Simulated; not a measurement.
Someone proposes this structure and relaxes it. H2Sb (intended: SMILES [SbH2]), bond Sb1-H3 stretched by 1.4 A.

```xyz
3

Sb    -0.2971     1.1694     0.0519
H     -1.5109    -0.0462     0.0124
H      1.8080    -1.1232    -0.0643
```
Charge 0, spin multiplicity 2.

Method: frozen-core CCSD(T)/def2-TZVP with def2 ECPs, unrestricted as run.

After 9 energy evaluations the energy has fallen by 57.5 kcal/mol and the intended bonds are there. Against the start: Newly counted as bonds: Sb1–H3 (3.11 → 1.71 Å). The end point (C2v): minimum.

Final geometry:
```xyz
3

Sb     0.1620     0.7836     0.0314
H     -1.2661    -0.1477     0.0058
H      1.1041    -0.6359    -0.0372
```

At the end point <S²> of the reference = 0.77. Frozen orbitals beyond the core potentials: 4. Spin–orbit coupling is left out, which matters for heavy atoms. Bonds are judged by distance (1.2 times the sum of covalent radii, 1.32 for bridging hydrogen, 1.5 where pieces are held stiffly; atoms across a flat four-ring of two O, N, S or halogen bridges, and doubly bridged s-block atoms, are not joined).
